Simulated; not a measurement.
**A rate constant, worked out**

An elementary step of AlH3Cl2O, singlet (AlHCl₂ ([Cl][AlH][Cl]) + H₂O → AlHCl₂O ([OH][Al]([Cl])[Cl]) + H₂; Al–H, H–O broken or loosened, Al–O, H–H formed or tightened). The start structure is the complex of the reactants, bound by 1.07 eV, and the electronic barrier above it is 0.911 eV by CCSD(T) at an estimated basis limit (MP2 extrapolated from triple and quadruple zeta, plus CCSD(T) − MP2 in triple zeta). Program: an electronic-structure code. Basis: def2-TZVPP and def2-QZVPP. Cores are frozen in the correlated methods. Extrapolation: Hartree–Fock as exp(−7.88 √X), correlation as X^−2.97. Harmonic wavenumbers at PBE0-D4/def2-TZVP, in cm⁻¹:

Start: 100, 139, 164, 184, 408, 426, 456, 534, 554, 672, 727, 1615, 1958, 3771, 3879.

Saddle: 1245i, 142, 154, 244, 354, 446, 532, 594, 711, 751, 1080, 1374, 1727, 1965, 3865.

(1) Work out the transition-state-theory rate constant at 300 K from these numbers alone (harmonic vibrations; rotation, path degeneracy and anharmonicity left out), and the Wigner tunnelling factor. Use 1 cm⁻¹ = 1.2398 × 10⁻⁴ eV and k_B = 8.617 × 10⁻⁵ eV/K.

No T1 diagnostic of these runs exceeds 0.011.

## Answers

(1) Zero-point energies, half the sums: start 15587/2 cm⁻¹ = 0.9663 eV; saddle, real modes only, 13939/2 cm⁻¹ = 0.8641 eV.
Barrier with zero-point energy: 0.911 + 0.8641 − 0.9663 = 0.8088 eV.
k_BT = 0.02585 eV, so the barrier is 31.29 k_BT.
Vibrational partition functions from the zero-point level, ln q = −Σ ln(1 − exp(−hν/k_BT)): start 3.463, saddle 2.264.
k = (k_BT/h) exp(ln q‡ − ln q) exp(−E0/k_BT), with log₁₀(k_BT/h in s⁻¹) = 12.80: log₁₀ k = 12.80 + (-1.199 − 31.29)/2.3026 = -1.31, so k ≈ 5 × 10^(-2) s⁻¹.
Wigner factor: 1 + (hν‡/k_BT)²/24 = 1 + (5.97)²/24 = 2.49, too large for this simple formula to be trusted. A change of 1 kcal/mol (0.043 eV) in the barrier would change k by a factor of 5.4 at this temperature.

The step is the kind of ligand exchange by which a precursor binds to a hydroxyl group, or is hydrolysed, in atomic layer deposition of oxides.

Labels in which every atom is bracketed show which atoms are joined, not bond orders.

For scale, one of the runs: CCSD(T)/def2-TZVPP, 199 basis functions, launched by `dft run in.yaml --threads 4 --pin off --events-out ev --progress --plain --max-ram 9574MiB`. The run took 29 s on 4 CPU threads of an Arm Neoverse V2 (shared host), with 2.2 GiB of host memory at its peak.
